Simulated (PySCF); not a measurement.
Au(SPMe3)F (`C[P+](C)(C)[S-]->[Au][F]`) (singlet state). The calculation used PySCF, PBE0-D3(BJ)/def2-SVP geometry optimisation, gas phase, def2 core potentials past Kr.

```
atom  x, y, z in Å
Au1    0.8081   -1.8322   -2.3260
S2     1.1089   -1.9055   -0.0412
P3     0.1406   -0.1801    0.3405
C4    -1.5924   -0.1914   -0.1813
C5     0.1519    0.1047    2.1284
C6     0.9116    1.2654   -0.4280
H7    -2.0915    0.7463    0.1061
H8    -2.0945   -1.0491    0.2876
H9    -1.6227   -0.3222   -1.2725
H10   -0.3727    1.0387    2.3776
H11   -0.3403   -0.7421    2.6272
H12    1.1936    0.1605    2.4745
H13    0.8888    1.1285   -1.5189
H14    1.9603    1.3173   -0.1037
H15    0.3805    2.1868   -0.1457
F16    0.5354   -1.7596   -4.2581
```

Task: What is the repulsion energy of the bare nuclei, Σ ZA·ZB/RAB?

Result: 1324.82 Eh over 120 pairs, with full nuclear charges and distances in bohr; the largest single term is 290.10 Eh (Au1 with S2).

Task: Which two atoms are farthest apart?

Result: H10···F16, 7.26 Å; the next longest distance is 7.03 Å.

Task: Work out the bond lengths Au1–S2, S2–P3, P3–C6, C4–H8, C4–H9, C5–H11, C5–H12, C6–H13 in bohr.

Result: For Au1–S2 the difference vector is (0.3008, -0.0733, 2.2848) Å, of length 2.3057 Å. 1 bohr = 0.529177 Å. Au1–S2 4.357; S2–P3 3.808; P3–C6 3.420; C4–H8 2.077; C4–H9 2.078; C5–H11 2.077; C5–H12 2.077; C6–H13 2.078 bohr.

Task: How far apart are these pairs, which share no bond: P3···H10, C4···C5, C4···H12, H7···H14, H8···H9, H8···H14?

Result: P3···H10 2.429 Å (2 bonds apart); C4···C5 2.909 Å (2 bonds apart); C4···H12 3.865 Å (3 bonds apart); H7···H14 4.097 Å (4 bonds apart); H8···H9 1.785 Å (2 bonds apart); H8···H14 4.711 Å (4 bonds apart).

Task: Where is the centre of mass (commonest isotopes), and what is the radius of gyration?

Result: Mass 323.981 u; centre at (0.619, -1.365, -1.564) Å; Rg = √(Σ m r²/M) = 1.821 Å. As Ia + Ib + Ic = 2 Σ m r², the three principal moments sum to 2148.4 u·Å².

Task: What are the angles S2–P3–C4, H8–C4–H9, H7–C4–H8, P3–C6–H13, H13–C6–H14, P3–C6–H15?

Result: From the scalar product of the two bond vectors; for S2–P3–C4 it is -1.4594 Å² over 2.0150 × 1.8099 Å², cos θ = -0.4002. S2–P3–C4 113.6°; H8–C4–H9 108.5°; H7–C4–H8 110.3°; P3–C6–H13 108.2°; H13–C6–H14 108.6°; P3–C6–H15 110.8°.

Task: Write the matrix of distances between heavy atoms (Å, lower triangle).

Result: 
```
Au1   0.000
S2    2.306  0.000
P3    3.207  2.015  0.000
C4    3.613  3.202  1.810  0.000
C5    4.901  3.109  1.810  2.909  0.000
C6    3.634  3.200  1.810  2.907  2.909  0.000
F16   1.953  4.258  4.878  4.859  6.664  4.895  0.000
```

No PBE0-D3(BJ)/def2-SVP frequencies stand behind this structure, so it isn't proved a minimum.

Run time: the PBE0-D3(BJ)/def2-SVP geometry optimisation behind this (16 atoms in its input) needed 3.4 min (wall time) on one thread of Arm Neoverse V2, with a peak memory of 0.72 GiB. The host was shared with other jobs.
